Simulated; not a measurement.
Neutral hassium, 108 electrons, occupied as [Rn] 5f14 6d6 7s2 (the NIST ground configuration).

Method: Dirac Kohn-Sham, PBEsol, spin-unpolarised, spherical densities, point nucleus; open shells are shared between the two j in proportion to 2j + 1; speed of light set to 274.072 atomic units (2 times the physical value, a model run); computed with a radial shooting solver on a logarithmic mesh with Libxc functionals.

Energy parts (hartree):
part                       energy
total                 -38537.8767
kinetic                40658.5422
electron-nucleus      -93344.2495
Hartree                14722.1657
exchange-correlation    -574.3351

Orbitals (lengths in bohr, moments of r in powers of bohr):
| orbital | occ. | eigenvalue (hartree) | <r> | <1/r> | small-component weight |
|---|---|---|---|---|---|
| 1s1/2 | 2 | -5373.184 | 0.01324 | 116.8 | 4.00e-02 |
| 2s1/2 | 2 | -984.0630 | 0.05486 | 28.42 | 9.25e-03 |
| 2p1/2 | 2 | -956.4866 | 0.04565 | 28.45 | 9.29e-03 |
| 2p3/2 | 4 | -902.1837 | 0.04836 | 26.14 | 8.85e-03 |
| 3s1/2 | 2 | -261.6430 | 0.1367 | 11.11 | 3.30e-03 |
| 3p1/2 | 2 | -247.9513 | 0.1288 | 11.07 | 3.29e-03 |
| 3p3/2 | 4 | -235.1691 | 0.1334 | 10.44 | 3.16e-03 |
| 3d3/2 | 4 | -210.6715 | 0.1146 | 10.40 | 3.15e-03 |
| 3d5/2 | 6 | -207.3256 | 0.1162 | 10.23 | 3.11e-03 |
| 4s1/2 | 2 | -72.21639 | 0.2857 | 5.108 | 1.26e-03 |
| 4p1/2 | 2 | -65.58137 | 0.2826 | 5.033 | 1.24e-03 |
| 4p3/2 | 4 | -62.01264 | 0.2911 | 4.810 | 1.19e-03 |
| 4d3/2 | 4 | -50.05884 | 0.2827 | 4.674 | 1.14e-03 |
| 4d5/2 | 6 | -49.18573 | 0.2855 | 4.613 | 1.12e-03 |
| 4f5/2 | 6 | -32.62578 | 0.2646 | 4.420 | 1.04e-03 |
| 4f7/2 | 8 | -32.34759 | 0.2659 | 4.395 | 1.04e-03 |
| 5s1/2 | 2 | -17.07125 | 0.5650 | 2.470 | 4.57e-04 |
| 5p1/2 | 2 | -14.22450 | 0.5796 | 2.381 | 4.31e-04 |
| 5p3/2 | 4 | -13.24603 | 0.5972 | 2.287 | 4.10e-04 |
| 5d3/2 | 4 | -8.33511 | 0.6367 | 2.098 | 3.54e-04 |
| 5d5/2 | 6 | -8.12584 | 0.6430 | 2.072 | 3.49e-04 |
| 6s1/2 | 2 | -2.58579 | 1.216 | 1.078 | 1.13e-04 |
| 5f5/2 | 6 | -2.09107 | 0.7684 | 1.690 | 2.42e-04 |
| 5f7/2 | 8 | -2.04546 | 0.7731 | 1.679 | 2.40e-04 |
| 6p1/2 | 2 | -1.69442 | 1.334 | 0.9755 | 9.36e-05 |
| 6p3/2 | 4 | -1.52350 | 1.387 | 0.9327 | 8.67e-05 |
| 6d3/2 | 2.4 | -0.29126 | 1.951 | 0.6628 | 4.35e-05 |
| 6d5/2 | 3.6 | -0.27213 | 1.990 | 0.6497 | 4.18e-05 |
| 7s1/2 | 2 | -0.18436 | 3.442 | 0.3622 | 1.26e-05 |

The highest occupied level is 7s1/2 at -5.017 eV. The density falls to 0.001 e/bohr^3 at r = 4.88 bohr.

Run time: the calculation behind this needed 0.26 s of wall time on one thread (processor not recorded).
